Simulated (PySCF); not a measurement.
Compound: C₆H₁₂N₂ (charge +1 and doublet state).
Structure used (GFN2-xTB), in Å, numbered top down from 1:
```
atom  x, y, z in Å
C1     1.789   -0.721   -0.140
C2     0.714    0.122   -0.811
C3     0.544    1.481   -0.134
C4    -0.543    1.313    0.878
N5    -0.847    2.141    1.745
C6    -1.211   -0.032    0.681
C7    -0.710   -0.496   -0.723
N8    -0.773   -1.890   -0.836
H9     2.745   -0.209   -0.208
H10    1.578   -0.885    0.914
H11    1.901   -1.681   -0.638
H12    0.972    0.237   -1.867
H13    0.222    2.249   -0.841
H14    1.457    1.841    0.342
H15   -1.584    2.077    2.431
H16   -2.298    0.018    0.745
H17   -0.859   -0.711    1.462
H18   -1.351   -0.046   -1.487
H19   -0.188   -2.459   -0.245
H20   -1.562   -2.337   -1.271
```

The hyperfine couplings belong to this conformer and change with its torsions.

As a line formula: `[H]/N=C1/C[C@@H](C)[C@@H]([NH2+])C1` [radical] (charge +1).

Method: PySCF 2.14.0, UKS B3LYP, pcH-1 on C H N, non-relativistic, mean-field spin-orbit, GIAO. One conformer (not necessarily the lowest) at the GFN2-xTB geometry, without solvent, vibrations or thermal averaging. The geometry wasn't refined by DFT: couplings that depend on bond lengths, twists or pyramidal angles can differ widely from those at the functional's own minimum, by a factor of two or more for some ions and for spin on atoms past the first row. No stability test was run, so a lower SCF solution isn't excluded.

(1) What is the g tensor, term by term?

(2) At 9.56 GHz, how far is the centre of the isotropic spectrum from where a free electron (g = 2.002319) resonates?

(3) How much does each term add to the isotropic shift?

(4) What are the electron Larmor frequencies g μB B/h along the three axes at 340 mT?

(5) In a frozen sample, at which fields do the three g values resonate at 9.5, 34, 94 and 263 GHz (hyperfine left aside), and which band first spreads them over more than twice a line width of 0.3 mT?

Answers

(1) 
```json
{"Δg (ppm)": "relativistic mass correction", "1": "-230", "2": "-230", "3": "-230"}
{"Δg (ppm)": "gauge correction", "1": "21", "2": "28", "3": "1"}
{"Δg (ppm)": "orbital Zeeman/spin–orbit", "1": "-182", "2": "982", "3": "2360"}
{"Δg (ppm)": "total", "1": "-390", "2": "779", "3": "2131"}
```

So g = 2.00193, 2.00310, 2.00445 and g_iso = 2.00316; the tensor is rhombic: the two nearest values differ by 46 % of g3 − g1. Axes: g2 points within 4° of the C4–C6 bond and g3 points within 14° of the N8–H19 bond.

(2) B = hν/(g μB) with μB/h = 13.99624 MHz/mT gives 341.12 mT for the free electron and 340.98 mT at g_iso, 0.14 mT lower.

(3) The orbital-Zeeman/spin–orbit term 1053, the mass correction -230 and the gauge correction 17 ppm, for a total of 840 ppm. The orbital-Zeeman/spin–orbit term is the largest in size. The mass correction is the same along every axis, so the anisotropy comes from the other two: their spans along these axes are 27 (gauge) and 2541 ppm (orbital Zeeman/spin–orbit).

(4) 9.5266, 9.5322, 9.5386 GHz for g1, g2 and g3, a range of 12.0 MHz.

(5) 
```csv
band,GHz,B(g3) mT,B(g2) mT,B(g1) mT,spread mT
X,9.5,338.62,338.85,339.05,0.43
Q,34.0,1211.91,1212.73,1213.44,1.53
W,94.0,3350.59,3352.85,3354.81,4.22
J,263.0,9374.52,9380.84,9386.32,11.81
```

The spread grows in proportion to the frequency. Q band is the first where it exceeds 0.6 mT.

The largest Mulliken spin populations are on N8 (+0.46), N5 (+0.39) and C6 (+0.15).

The HOMO–LUMO gaps are 6.82 eV among the α and 1.81 eV among the β orbitals.

The PySCF run behind this (20 atoms in its input) took 2.2 min of wall time on one thread of Arm Neoverse V1, with a peak memory of 1.1 GiB. The host was shared with other jobs.
